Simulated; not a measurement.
Species: Hf3+. Configuration: [Xe] 4f14 5d1.

Method: scalar-relativistic Kohn-Sham, PW91, spin-polarised, spherical densities, finite nucleus; open shells are filled with parallel spins first (spin-orbit coupling, left out, can overturn this in heavy ions); Fermi nuclear charge, rms radius 5.347 fm; computed with a radial shooting solver on a logarithmic mesh with Libxc functionals.

Energy parts (eV):
part                       energy
total                  -410241.91
kinetic                 449345.41
electron-nucleus      -1010004.70
Hartree                 158810.01
exchange-correlation     -8392.62

Orbitals (lengths in bohr, moments of r in powers of bohr; <r^-3> diverges for s and p1/2; r(max) is where P^2 peaks):
\begin{tabular}{lrrrrr}
orbital & occ. & eigenvalue (eV) & <r> & <r^-3> & r(max) \\ \hline
1s down & 1 & -65298.56 & 0.01899 & - & 0.01190 \\
1s up & 1 & -65298.56 & 0.01899 & - & 0.01190 \\
2s up & 1 & -11190.82 & 0.08038 & - & 0.06807 \\
2s down & 1 & -11190.78 & 0.08038 & - & 0.06807 \\
2p up & 3 & -9832.203 & 0.07172 & 17780 & 0.05566 \\
2p down & 3 & -9832.172 & 0.07172 & 17780 & 0.05566 \\
3s up & 1 & -2570.924 & 0.2087 & - & 0.1921 \\
3s down & 1 & -2570.921 & 0.2087 & - & 0.1921 \\
3p up & 3 & -2164.865 & 0.2085 & 3923 & 0.1898 \\
3p down & 3 & -2164.859 & 0.2085 & 3923 & 0.1898 \\
3d up & 5 & -1683.538 & 0.1890 & 510.1 & 0.1546 \\
3d down & 5 & -1683.517 & 0.1890 & 510.1 & 0.1546 \\
4s up & 1 & -539.7361 & 0.4683 & - & 0.4374 \\
4s down & 1 & -539.7123 & 0.4683 & - & 0.4374 \\
4p up & 3 & -406.4833 & 0.4977 & 899.8 & 0.4582 \\
4p down & 3 & -406.4615 & 0.4977 & 899.7 & 0.4582 \\
4d up & 5 & -234.1080 & 0.5352 & 99.19 & 0.4709 \\
4d down & 5 & -234.0789 & 0.5352 & 99.20 & 0.4710 \\
5s up & 1 & -94.5503 & 1.132 & - & 1.015 \\
5s down & 1 & -94.0917 & 1.129 & - & 1.014 \\
5p up & 3 & -62.9038 & 1.325 & 121.1 & 1.157 \\
5p down & 3 & -62.2592 & 1.320 & 122.5 & 1.154 \\
4f up & 7 & -44.2909 & 0.6746 & 15.56 & 0.4546 \\
4f down & 7 & -44.1780 & 0.6718 & 15.62 & 0.4545 \\
5d up & 1 & -27.5969 & 1.936 & 6.557 & 1.577 \\
5d down & 0 & -26.7707 & 1.935 & 6.597 & 1.569 \\
6s up & 0 & -26.3281 & 2.784 & - & 2.528 \\
6s down & 0 & -25.6220 & 2.752 & - & 2.554 \\
6p up & 0 & -19.6841 & 3.359 & 18.65 & 3.095 \\
\end{tabular}

The highest occupied level is 5d up at -27.597 eV. The electron density at the nucleus is 1.282e+06 e/bohr^3 (large components only). Spin moment in Bohr magnetons: 1. The spin density at the nucleus is -5.000 e/bohr^3 (1s -0.012, 2s -0.259, 3s 0.091, 4s 0.245, 5s -5.065). For comparison, the ionisation energy in NIST's Atomic Spectra Database is 33.37 eV (semi-empirical). In exact Kohn-Sham theory the highest level is minus the ionisation energy, but local and semilocal functionals leave it too shallow, through self-interaction and a potential that decays too fast; potentials with the right tail come closer. The density falls to 0.001 e/bohr^3 at r = 3.28 bohr. Summed over all electrons, <r^2> = 33.64 bohr^2, which gives a Langevin (diamagnetic) susceptibility term of -26.6 x 10^-6 cm^3/mol.

Time and hardware: the calculation behind this took 0.29 s on one thread of Arm Neoverse V2. The host was shared, so the time is rough.
